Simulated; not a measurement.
System: CuF2, net charge 1, triplet state. The spin state was set by rule; other spins were not relaxed. SMILES: [F][Cu+][F]
Geometry: optimised at B3LYP-D3(BJ)/def2-TZVP.

Property: vertical electron affinity (to the doublet state of charge +0; a negative value means that the extra electron is unbound and the number depends on the basis; each state is the SCF solution reached for its spin; for the triplet T1 is 0.068), in eV. UHF or UKS for open shells. No spin-orbit coupling. No relativistic terms. 

```
level               program  vertical electron affinity (eV)
------------------  -------  -------------------------------
SVWN5/def2-TZVPD    unnamed                            12.38
B3LYP/def2-TZVPD    unnamed                            12.78
PBE0/def2-TZVPD     unnamed                            12.77
wB97M-V/def2-TZVPD  unnamed                            13.14
wB97X-V/def2-TZVPD  unnamed                              [?]
```

Q: What belongs in the gaps?

A: 
- wB97X-V/def2-TZVPD, vertical electron affinity (eV): 13.10
